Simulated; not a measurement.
Reactions of CH$_{3}$ClMgO (`C[O][Mg][Cl]`).

Isolated molecules relaxed with PBE0-D4/def2-TZVP; ΔE leaves out vibrations. CBS: MP2 limit from def2 TZ/QZ plus the TZ coupled-cluster correction, frozen cores. This one scheme is used for every species. def2 core potentials past Kr. For Ge, In, Mg, Sn outer-core shells are correlated without core-valence functions, which leaves a few kJ/mol of doubt a bond. Scalar relativity is left out up to krypton. One conformer a species, not always the lowest. Close contacts that the SMILES don't draw, and that count in the energies: H···Si 1.61 Å in `ClC1[SiH2][SiH2]1`.

```
                                                                               reaction  CCSD(T)/CBS(def2) (kcal/mol)
                 `C[O][Mg][Cl]` + `C1[SiH2][SiH2]1` → `C[O][MgH]` + `ClC1[SiH2][SiH2]1`                          75.0
                                              `C[O][Mg][Cl]` + H₂ → `[MgH][Cl]` + CH₃OH                             ?
                                 `C[O][Mg][Cl]` + silanol → `[SiH3][O][Mg][Cl]` + CH₃OH                          -9.2
                         `C[O][Mg][Cl]` + `N[SiH](O)F` → `[OH][Mg][Cl]` + `CO[SiH](N)F`                          -0.2
                                           `C[O][Mg][Cl]` + CH₄ → `C[O][Mg][CH3]` + HCl                          50.9
`C[O][Mg][Cl]` + `[OH][In]([SH])[O][SiH3]` → `[SH][Mg][Cl]` + `C[O][In]([OH])[O][SiH3]`                          15.2
            `C[O][Mg][Cl]` + `C[SiH2][SiH](C)F` → `C[O][Mg][CH3]` + `C[SiH2][SiH](F)Cl`                             ?
                                   `C[O][Mg][Cl]` + `CC=N` → `C/C=N/C` + `[OH][Mg][Cl]`                             ?
        `C[O][Mg][Cl]` + `C[S][SnH]([Cl])[Cl]` → `C[S][Mg][Cl]` + `C[O][SnH]([Cl])[Cl]`                          10.9
`C[O][Mg][Cl]` + `[SiH3][N]([SiH3])[GeH3]` → `[SiH3][N]([SiH3])[Mg][Cl]` + `C[O][GeH3]`                           3.5
```

**Question.** Fill in the missing values. (An estimate is asked.)

**Answer.** The calculation gave: `C[O][Mg][Cl]` + H₂ → `[MgH][Cl]` + CH₃OH: +23.9 kcal/mol; `C[O][Mg][Cl]` + `C[SiH2][SiH](C)F` → `C[O][Mg][CH3]` + `C[SiH2][SiH](F)Cl`: +25.1 kcal/mol; `C[O][Mg][Cl]` + `CC=N` → `C/C=N/C` + `[OH][Mg][Cl]`: -10.7 kcal/mol.

Largest T1 diagnostic: 0.016, for `C[O][In]([OH])[O][SiH3]`.

Wall times of runs on species here (2 to 14 atoms): PBE0-D4/def2-TZVP relaxation (28 runs), 0.15 s to 2.6 min each on 2 to 4 threads, plus one NVIDIA H100 GPU for one of the runs; PBE0-D4/def2-TZVP vibrational analysis (25 runs), 0.15 s to 4 min each on 2 to 4 threads. They ran on various AMD EPYC, Arm Neoverse and Intel Xeon processors (where recorded). Some hosts and some GPUs were shared with other jobs. The program was a development build.
